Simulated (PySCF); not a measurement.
Isomers of C3H6Si. Gas-phase values, no solvent. One relaxed conformer stands for each flexible species; it need not be the lowest. Strings in code marks are SMILES.

Quantity: vertical ionisation energy (energy after one electron is removed minus that of the parent at the parent's geometry), in eV.

Level 1: PBE-D3(BJ)/def2-TZVP (PySCF)
Level 2: PBE/6-31G* // PBE-D3(BJ)/def2-TZVP (PySCF)
Level 3: minus the HOMO energy of B3LYP/6-31G* // PBE-D3(BJ)/def2-TZVP (PySCF)
Level 4: minus the HOMO energy of SVWN5/6-31G* // PBE-D3(BJ)/def2-TZVP (PySCF)

| species | level 2 | level 3 | level 4 |
|---|---|---|---|
| `C#C[SiH2]C` | 9.77 | 7.48 | 6.63 |
| `C=C[SiH]=C` (C–C–Si–C torsion 2°) | 7.96 | 5.71 | 5.14 |
| `CC#C[SiH3]` | 9.45 | 7.15 | 6.29 |

**Question.** What does level 1 give for each, and how far do the other levels lie from it on average?

**Answer.** 
- `C#C[SiH2]C`: 9.96
- `C=C[SiH]=C` (C–C–Si–C torsion 2°): 8.12
- `CC#C[SiH3]`: 9.60
Mean absolute difference from level 1, which has limits of its own, over these rows (drawn at random from the members that have all these levels): level 2 0.169 eV, level 3 2.45 eV, level 4 3.21 eV.
